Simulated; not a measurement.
Ts, configuration [Rn] 5f14 6d10 7s2 7p5 (a chosen configuration; the ground configuration is not known).

Method: Dirac Kohn-Sham, LDA (Slater exchange, Perdew-Wang correlation), spin-unpolarised, spherical densities, point nucleus; open shells are shared between the two j in proportion to 2j + 1; computed with a radial shooting solver on a logarithmic mesh with Libxc functionals.

Energy parts (eV):
part                       energy
total                 -1464301.18
kinetic                2312087.29
electron-nucleus      -4265984.11
Hartree                 509992.48
exchange-correlation    -20396.84

Orbitals (lengths in bohr, moments of r in powers of bohr; r(90%) holds 90 % of the orbital's charge):
| orbital | occ. | eigenvalue (eV) | r(90%) |
|---|---|---|---|
| 1s1/2 | 2 | -218964.9 | 0.0171 |
| 2s1/2 | 2 | -45582.54 | 0.0594 |
| 2p1/2 | 2 | -44149.90 | 0.0497 |
| 2p3/2 | 4 | -29983.99 | 0.0692 |
| 3s1/2 | 2 | -12334.87 | 0.146 |
| 3p1/2 | 2 | -11716.92 | 0.139 |
| 3p3/2 | 4 | -8258.493 | 0.174 |
| 3d3/2 | 4 | -7438.646 | 0.154 |
| 3d5/2 | 6 | -6891.688 | 0.162 |
| 4s1/2 | 2 | -3611.513 | 0.302 |
| 4p1/2 | 2 | -3322.063 | 0.300 |
| 4p3/2 | 4 | -2321.268 | 0.364 |
| 4d3/2 | 4 | -1918.463 | 0.359 |
| 4d5/2 | 6 | -1767.720 | 0.375 |
| 4f5/2 | 6 | -1240.700 | 0.355 |
| 4f7/2 | 8 | -1195.690 | 0.362 |
| 5s1/2 | 2 | -989.5088 | 0.580 |
| 5p1/2 | 2 | -860.5153 | 0.593 |
| 5p3/2 | 4 | -563.1798 | 0.718 |
| 5d3/2 | 4 | -389.7444 | 0.763 |
| 5d5/2 | 6 | -349.7881 | 0.799 |
| 6s1/2 | 2 | -207.2371 | 1.15 |
| 6p1/2 | 2 | -158.4966 | 1.22 |
| 5f5/2 | 6 | -142.0705 | 0.925 |
| 5f7/2 | 8 | -132.9248 | 0.946 |
| 6p3/2 | 4 | -88.9159 | 1.53 |
| 6d3/2 | 4 | -34.0992 | 1.91 |
| 6d5/2 | 6 | -27.8279 | 2.05 |
| 7s1/2 | 2 | -24.7802 | 2.67 |
| 7p1/2 | 1.66667 | -12.8108 | 3.22 |
| 7p3/2 | 3.33333 | -4.9659 | 4.71 |

The highest occupied level is 7p3/2 at -4.966 eV. Summed over all electrons, <r^2> = 98.32 bohr^2, which gives a Langevin (diamagnetic) susceptibility term of -77.9 x 10^-6 cm^3/mol.

Run on one thread of a shared host, so times are rough (Arm Neoverse V2): 0.22 s of CPU time, 0.22 s wall, 14 iterations on 2728 mesh points.
